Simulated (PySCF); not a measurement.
Level of theory: core-valence-separated Tamm–Dancoff BHandHLYP/aug-pcX-1 (pcseg-1 on H, def2-SVPD on Si) in PySCF, non-relativistic, gas phase, PBE0-D3(BJ)/def2-SVP geometry. Absolute energies from this functional tend to lie a few eV below measured edges; no shift was applied.

Main lines of an unknown, eV (oscillator strength): C K: 285.0 (0.004), 285.2 (0.012), 285.4 (0.005), 285.7 (0.027), 285.8 (0.029); O K: 532.1 (0.005), 533.6 (0.014), 533.7 (0.014), 533.8 (0.007), 534.0 (0.016). Listed: the first five lines at most of each edge with a tenth or more of its strongest line's intensity; roots within 0.03 eV on the same or equivalent atoms are summed. Only the lowest roots were sought, and the top ones are left out.

Task: Which candidate gives them?
A. `CCC[SiH2]O[SiH2][SiH3]`
B. `CC[Si@@H](C)O[SiH2][SiH3]`
C. `CC(C)O[SiH2]O`
D. `CC[C@H]([SiH3])[SiH2]O[SiH3]`

Result: B. 

- `CC[Si@@H](C)O[SiH2][SiH3]`: C K: 285.0 (0.004), 285.2 (0.012), 285.4 (0.005), 285.7 (0.027), 285.8 (0.029); O K: 532.1 (0.005), 533.6 (0.014), 533.7 (0.014), 533.8 (0.007), 534.0 (0.016). First C line listed at 285.0 eV, hole on the Si-methyl carbon; first O line listed at 532.1 eV, hole on the siloxane oxygen.
- `CCC[SiH2]O[SiH2][SiH3]`: C K: 285.3 (0.013), 285.3 (0.009), 285.6 (0.011), 285.8 (0.028), 286.0 (0.026); O K: 532.0 (0.005), 533.5 (0.023), 533.8 (0.009), 533.8 (0.008), 534.0 (0.006). First C line listed at 285.3 eV, hole on the sp3 carbon bound to silicon; first O line listed at 532.0 eV, hole on the siloxane oxygen.
- `CC[C@H]([SiH3])[SiH2]O[SiH3]`: C K: 285.1 (0.016), 285.3 (0.008), 285.7 (0.011), 285.8 (0.029), 286.1 (0.028); O K: 533.6 (0.017), 533.8 (0.016), 533.9 (0.018), 534.1 (0.005). First C line listed at 285.1 eV, hole on the sp3 carbon bound to silicon; first O line listed at 533.6 eV, hole on the siloxane oxygen.
- `CC(C)O[SiH2]O`: C K: 285.3 (0.011), 285.4 (0.012), 286.0 (0.057), 286.1 (0.024), 286.1 (0.024); O K: 531.9 (0.017), 533.0 (0.007), 533.3 (0.012), 533.8 (0.017), 533.9 (0.009). First C line listed at 285.3 eV, hole on the methyl carbon; first O line listed at 531.9 eV, hole on the silanol oxygen.

One conformer each; other structures than these candidates weren't tested.

Conformer computed: `[CH3:1][CH2:2][Si@@H:3]([CH3:4])[O:5][SiH2:6][SiH3:7]`: C1–C2–Si3–C4 62°, C2–Si3–O5–Si6 -108°, Si3–O5–Si6–Si7 -166°.

Time and hardware: 4 timed runs behind this (inputs of 16 to 21 atoms) took 20 to 62 s of wall time each, on one thread of Arm Neoverse V1 or Intel Xeon at 2.7 GHz (where recorded). Some hosts were shared with other jobs, which can slow a run.
